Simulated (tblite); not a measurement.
Species: C4H12GeOSi.
Numbering: `[GeH3:1][CH2:2][CH2:3][O:4][C@H:5]1[CH2:6][SiH2:7]1` (hydrogens: H8, H9, H10 on Ge1; H11, H12 on C2; H13, H14 on C3; H15 on C5; H16, H17 on C6; H18, H19 on Si7)

Computed with GFN2-xTB (tblite), gas phase: L-BFGS steps from a force-field or distance-geometry start until the largest atomic force falls under 0.01 eV/Å.

Step 0: E = -607.1372 eV
```
atom  x, y, z in Å  |  force x, y, z in eV/Å
Ge1    -2.7439    0.5215    0.6946   -0.142   0.899   0.200
C2     -1.9194   -1.0864    0.0116    0.147  -1.417  -0.038
C3     -0.5885   -0.8140   -0.6682   -0.735   0.478   0.349
O4      0.2296   -0.2056    0.2780   -0.291  -0.163   0.235
C5      1.4775    0.0860   -0.2473    0.586   0.193  -0.552
C6      2.0361    1.3775    0.3250    0.398   1.017   0.153
Si7     2.9937   -0.1509    0.8069    1.079  -0.729   0.804
H8     -2.2242    0.8570    2.1211   -0.371  -0.056  -0.759
H9     -2.4342    1.6582   -0.3104   -0.187  -0.314   0.548
H10    -4.2776    0.2967    0.6867    0.600   0.207   0.164
H11    -2.5718   -1.6049   -0.7163    0.203   0.134   0.411
H12    -1.7499   -1.7634    0.8837   -0.106   0.222  -0.718
H13    -0.7655   -0.0613   -1.4596    0.094  -0.525  -0.352
H14    -0.0796   -1.7126   -1.0194   -0.217  -0.222  -0.420
H15     1.6644   -0.1535   -1.3131   -0.715   0.580   0.439
H16     2.4930    2.0832   -0.3867   -0.448  -0.234   0.500
H17     1.4367    1.8426    1.1382    0.302  -0.297  -1.030
H18     4.2832   -0.3420    0.1182   -0.357  -0.011   0.218
H19     2.7307   -0.8189    2.0799    0.162   0.238  -0.152
```

Step 1: E = -607.2750 eV
```
atom  x, y, z in Å  |  force x, y, z in eV/Å
Ge1    -2.7459    0.5344    0.6975    0.026   0.313   0.018
C2     -1.9173   -1.1066    0.0111   -0.087  -0.294   0.024
C3     -0.5990   -0.8072   -0.6632   -0.202  -0.104   0.115
O4      0.2255   -0.2080    0.2813    0.111   0.003   0.088
C5      1.4858    0.0887   -0.2552    0.412   0.355   0.388
C6      2.0418    1.3920    0.3272    0.509  -0.287   0.120
Si7     3.0091   -0.1614    0.8184    0.262  -0.034   0.234
H8     -2.2295    0.8562    2.1103   -0.320  -0.001  -0.607
H9     -2.4369    1.6537   -0.3026   -0.153  -0.198   0.450
H10    -4.2690    0.2997    0.6890    0.499   0.222   0.167
H11    -2.5689   -1.6030   -0.7104   -0.015  -0.088   0.148
H12    -1.7515   -1.7602    0.8735    0.000  -0.148  -0.296
H13    -0.7642   -0.0688   -1.4647    0.003  -0.387  -0.341
H14    -0.0827   -1.7157   -1.0254   -0.352   0.074  -0.282
H15     1.6542   -0.1452   -1.3069   -0.576   0.476   0.030
H16     2.4866    2.0799   -0.3796   -0.176   0.128   0.159
H17     1.4410    1.8384    1.1235    0.052  -0.071  -0.630
H18     4.2781   -0.3421    0.1213   -0.110  -0.053   0.116
H19     2.7330   -0.8155    2.0777    0.118   0.095   0.100
```

Step 2: E = -607.3554 eV
```
atom  x, y, z in Å  |  force x, y, z in eV/Å
Ge1    -2.7461    0.5460    0.6989    0.112  -0.187  -0.122
C2     -1.9185   -1.1205    0.0114   -0.161   0.461   0.027
C3     -0.6073   -0.8069   -0.6589    0.189  -0.194  -0.066
O4      0.2263   -0.2088    0.2845    0.209   0.072  -0.007
C5      1.4979    0.0975   -0.2496   -0.005   0.043   0.376
C6      2.0550    1.3911    0.3306    0.496  -0.452   0.107
Si7     3.0205   -0.1659    0.8277   -0.005   0.158   0.052
H8     -2.2384    0.8558    2.0930   -0.226   0.062  -0.372
H9     -2.4412    1.6478   -0.2898   -0.097  -0.032   0.292
H10    -4.2550    0.3056    0.6935    0.352   0.218   0.162
H11    -2.5682   -1.6042   -0.7050   -0.186  -0.225  -0.060
H12    -1.7520   -1.7623    0.8632    0.063  -0.408   0.069
H13    -0.7636   -0.0800   -1.4740   -0.048  -0.319  -0.226
H14    -0.0915   -1.7153   -1.0338   -0.335   0.114  -0.183
H15     1.6378   -0.1318   -1.3039   -0.434   0.444  -0.017
H16     2.4803    2.0814   -0.3735    0.006   0.257  -0.031
H17     1.4437    1.8353    1.1043   -0.101   0.059  -0.285
H18     4.2738   -0.3433    0.1250    0.089  -0.082   0.023
H19     2.7365   -0.8122    2.0791    0.084   0.011   0.262
```

Step 3: E = -607.4191 eV
```
atom  x, y, z in Å  |  force x, y, z in eV/Å
Ge1    -2.7443    0.5522    0.6978    0.138  -0.517  -0.215
C2     -1.9221   -1.1242    0.0120   -0.122   0.599   0.054
C3     -0.6109   -0.8088   -0.6564    0.320  -0.115  -0.141
O4      0.2302   -0.2083    0.2872    0.107   0.070  -0.077
C5      1.5071    0.1039   -0.2409   -0.176  -0.206   0.235
C6      2.0760    1.3855    0.3358    0.308  -0.305   0.076
Si7     3.0323   -0.1686    0.8383   -0.181   0.188  -0.065
H8     -2.2505    0.8569    2.0710   -0.092   0.124  -0.063
H9     -2.4468    1.6423   -0.2733   -0.026   0.160   0.089
H10    -4.2360    0.3151    0.7007    0.142   0.182   0.144
H11    -2.5712   -1.6096   -0.7014   -0.210  -0.212  -0.118
H12    -1.7514   -1.7720    0.8558    0.056  -0.400   0.160
H13    -0.7640   -0.0964   -1.4861   -0.064  -0.213  -0.109
H14    -0.1053   -1.7136   -1.0448   -0.228   0.019  -0.089
H15     1.6150   -0.1109   -1.3003   -0.269   0.383  -0.049
H16     2.4748    2.0872   -0.3683    0.145   0.259  -0.136
H17     1.4443    1.8335    1.0820   -0.162   0.131  -0.001
H18     4.2718   -0.3460    0.1286    0.253  -0.107  -0.052
H19     2.7411   -0.8089    2.0853    0.063  -0.038   0.358
```

**Question.** Estimate the geometry and energy of step 4. (The exact step hangs on the optimiser's Hessian estimate; all steps are aligned on step 3, rigid shifts and turns removed.)

**Answer.** E = -607.4601 eV, largest force 0.570 eV/Å
```
atom  x, y, z in Å  |  force x, y, z in eV/Å
Ge1    -2.7409    0.5486    0.6933    0.136  -0.512  -0.210
C2     -1.9262   -1.1202    0.0135   -0.011   0.240   0.014
C3     -0.6096   -0.8104   -0.6564    0.189  -0.042  -0.113
O4      0.2334   -0.2073    0.2881   -0.036   0.044  -0.089
C5      1.5117    0.1045   -0.2325   -0.155  -0.255   0.059
C6      2.0962    1.3795    0.3410    0.010   0.020   0.013
Si7     3.0393   -0.1689    0.8461   -0.155   0.046  -0.069
H8     -2.2610    0.8599    2.0538    0.014   0.152   0.157
H9     -2.4514    1.6412   -0.2595    0.022   0.260  -0.048
H10    -4.2194    0.3253    0.7086   -0.062   0.127   0.119
H11    -2.5764   -1.6165   -0.6999   -0.106  -0.089  -0.041
H12    -1.7503   -1.7850    0.8514    0.011  -0.217   0.054
H13    -0.7651   -0.1126   -1.4971   -0.055  -0.089  -0.050
H14    -0.1191   -1.7131   -1.0549   -0.099  -0.106  -0.018
H15     1.5930   -0.0882   -1.2977   -0.132   0.305  -0.066
H16     2.4729    2.0951   -0.3662    0.192   0.131  -0.109
H17     1.4425    1.8340    1.0646   -0.104   0.123   0.123
H18     4.2746   -0.3499    0.1305    0.267  -0.113  -0.049
H19     2.7459   -0.8068    2.0960    0.072  -0.022   0.323
```

The energy changes by -0.0410 eV. The first-order estimate −F·Δx gives -0.0610 eV and the mean of the old and new forces, exact on a quadratic surface, -0.0408 eV. The step makes an angle of 53° with the force vector and moves no atom by more than 0.032 Å.

The cost below is that of the whole relaxation. Time: 0.9 s wall. Hardware: Arm Neoverse V2, one thread (shared host).
